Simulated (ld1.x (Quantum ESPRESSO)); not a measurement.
## Scattering properties, ultrasoft potential for aluminium

```
Element                 : aluminium
Generator               : ld1.x (Quantum ESPRESSO) 7.5
Type                    : ultrasoft
Functional              : PBE
Relativity              : non-relativistic
Frozen core             : [Ne]
Valence charge          : 3
Reference configuration : 3s2 3p1
Partial waves           : 3s (bound): rcut 2.15, rcutus 2.65 bohr; 3s channel at 0.5 Ry: rcut 2.15, rcutus 2.65 bohr; 3p (bound): rcut 1.95, rcutus 2.75 bohr; 3p channel at 2.6 Ry: rcut 1.95, rcutus 2.75 bohr
Local potential         : all-electron potential smoothed inside 2.40 bohr (lloc = -1)
Core correction         : none
Augmentation charge     : built from norm-conserving waves at rcut, not smoothed further
```

The phase is arctan(r·u′/u) with u = r·R(r), unwrapped; energies in Ry, scanned from -3 to 5 Ry. A pole is an energy at which the radial function vanishes at the test radius. The pseudo phase is shifted by a multiple of π to meet the all-electron one at the reference energy, and phase errors are pseudo minus all-electron; the curves can meet again beyond the range given. Levels narrower than the energy grid can be missing from the lists of poles.

Problem. For each channel, where are the poles, and over which energies does the pseudopotential scatter like the atom?

Solution.

```
channel  radius (bohr)  reference energy (Ry)  poles, all-electron  poles, pseudo  unbroken range about the reference energy with phases within 0.05 rad  phase error 1 Ry above the reference energy (rad)
      s           3.02                  -0.57                 0.15     0.15, 4.20                                                              below 2.1                                             -0.000
      p           3.02                  -0.20                 0.85           0.84                                                        the whole range                                             -0.002
```

Phases in the p channel:

| E (Ry) | all-electron | pseudo |
| --- | --- | --- |
| -3.00 | 1.362 | 1.361 |
| -2.52 | 1.339 | 1.337 |
| -2.04 | 1.304 | 1.303 |
| -1.56 | 1.250 | 1.248 |
| -1.08 | 1.142 | 1.141 |
| -0.60 | 0.825 | 0.823 |
| -0.12 | -0.620 | -0.621 |
| 0.36 | -1.379 | -1.380 |
| 0.84 | -1.569 | -1.571 |
| 1.32 | -1.675 | -1.677 |
| 1.80 | -1.779 | -1.781 |
| 2.28 | -1.949 | -1.950 |
| 2.76 | -2.470 | -2.470 |
| 3.24 | -3.896 | -3.908 |
| 3.72 | -4.391 | -4.405 |
| 4.20 | -4.544 | -4.559 |
| 4.68 | -4.620 | -4.638 |

The calculation behind this took 2 s (wall time) on one thread (processor not recorded).
